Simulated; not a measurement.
Isolated molecules relaxed with PBE0-D4/def2-TZVP; ΔE leaves out vibrations. CCSD(T)/CBS adds triple-zeta CCSD(T) − MP2 to the extrapolated MP2 energy (def2 sets, frozen cores). Functionals use def2-TZVPP. B3LYP here is the variant with VWN-RPA as its local correlation; programs differ in this. Scalar relativity is left out up to krypton. Each species was taken in one conformer, which may not be the lowest.

Reaction (formal exchange of groups at a Zn–C bond): `O=C[CH2][ZnH]` + `COBCl` → `CO[BH][ZnH]` + `O=CCCl`

```tsv
level	ΔE (kJ/mol)	difference from CCSD(T)/CBS
PBE-D4	194.9	-3.6
r2SCAN-D4	208.4	9.9
PBE0-D4	200.0	1.5
B3LYP-D4	197.9	-0.6
ωB97X-V	195.5	-3.0
ωB97M-V	198.1	-0.4
B2PLYP	202.4	3.9
PBE	194.4	-4.1
r2SCAN	208.3	9.8
PBE0	199.5	1.0
B3LYP	197.0	-1.5
HF/def2-TZVPP	203.1	4.6
MP2/def2-TZVPP	212.7	14.2
SCS-MP2/def2-TZVPP	203.5	5.0
CCSD/def2-TZVPP	200.0	1.5
CCSD(T)/def2-TZVPP	200.3	1.8
HF/def2-QZVPP	203.2	4.7
MP2/def2-QZVPP	211.8	13.3
SCS-MP2/def2-QZVPP	202.7	4.2
HF/CBS(def2)	203.3	4.8
MP2/CBS(def2)	211.0	12.5
CCSD/CBS(def2)	198.3	-0.2
CCSD(T)/CBS	198.5	0
```

Largest T1 diagnostic among the species: 0.016.

From PBE to PBE0 (25 % exact exchange), in def2-TZVPP and without D4, ΔE moves by +5.1 kJ/mol.

Wall-clock times of runs on species here (7 to 9 atoms): PBE-D4/def2-TZVPP single point (4 runs), 1.1 to 2.2 s each; PBE0-D4/def2-TZVP vibrational analysis (3 runs), 60 to 85 s each. They ran on 2 to 4 threads of AMD EPYC 9R45 or Arm Neoverse V2 (where recorded). Some hosts were shared, so the times are rough. The program was a development build.
